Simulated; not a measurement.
Reactions of CH7BFGeN (`C[N]([GeH3])BF`).

Isolated molecules relaxed with PBE0-D4/def2-TZVP; ΔE leaves out vibrations. CCSD(T)/CBS is the MP2 limit (def2-TZVPP, def2-QZVPP) plus CCSD(T) − MP2 in def2-TZVPP, frozen cores. This one scheme is used for every species. For Ge, Se outer-core shells are correlated without core-valence functions, which leaves a few kJ/mol of doubt a bond. Scalar relativity is left out up to krypton. Each species was taken in one conformer, which may not be the lowest.

Q: Order these by ΔE at CCSD(T)/CBS, lowest first. (An estimate is asked.)
A. `C[N]([GeH3])BF` + `C[SiH3]` → `CBF` + `C[N]([SiH3])[GeH3]`
B. `C[N]([GeH3])BF` + `C=C(N)[SiH3]` → `C=C([SiH3])NBF` + `C[NH][GeH3]`
C. `C[N]([GeH3])BF` + `CCO` → `CCOBF` + `C[NH][GeH3]`
D. `C[N]([GeH3])BF` + `[NH2][GeH2][OH]` → `[NH2][GeH2][O]BF` + `C[NH][GeH3]`
E. `C[N]([GeH3])BF` + `[CH3][Al]([OH])[F]` → `[CH3][Al]([F])[O][GeH3]` + `CNBF`
F. `C[N]([GeH3])BF` + `CC(=O)O` → `CC(=O)OBF` + `C[NH][GeH3]`
G. `C[N]([GeH3])BF` + `CC[SeH]` → `CC[Se]BF` + `C[NH][GeH3]`
H. `C[N]([GeH3])BF` + `CO[SiH2]S` → `CO[SiH2][S][GeH3]` + `CNBF`

A: H (-12.3 kcal/mol), E (-7.4 kcal/mol), D (-4.4 kcal/mol), C (-2.0 kcal/mol), B (+2.4 kcal/mol), F (+7.8 kcal/mol), G (+16.0 kcal/mol), A (+18.3 kcal/mol).

Largest T1 diagnostic: 0.015, for `CC(=O)OBF`.

Wall times of runs on species here: CCSD(T)/def2-TZVPP single point (20 runs), 2 s to 17 min each. They ran on 2 to 4 threads of various AMD EPYC, Arm Neoverse and Intel Xeon processors (where recorded), plus one NVIDIA H100 GPU for 3 of the runs. Some shared hosts and GPUs; development build.
